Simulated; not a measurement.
The gradient vanishes at this geometry of SbCl5 (point group Cs).

```xyz
6

Sb     0.2907    -0.1132     0.0511
Cl     1.7524    -1.1394    -1.4900
Cl     1.2551    -0.8117     2.0875
Cl    -0.7238     1.6973    -1.5840
Cl    -1.4923    -1.5687    -0.0630
Cl    -1.0823     1.9356     0.9986
```
Charge 0, spin multiplicity 3.

**Question.** Minimum or saddle, according to PBE0/def2-TZVP with def2 ECPs, unrestricted?

**Answer.** Minimum. Modes (cm⁻¹): 45, 64, 76, 102, 117, 124 (the lowest ones). At this level the state lies 41.3 kcal/mol above the end found at multiplicity 1. At this point <S²> = 2.01. Spin–orbit coupling is left out, which matters for heavy atoms.
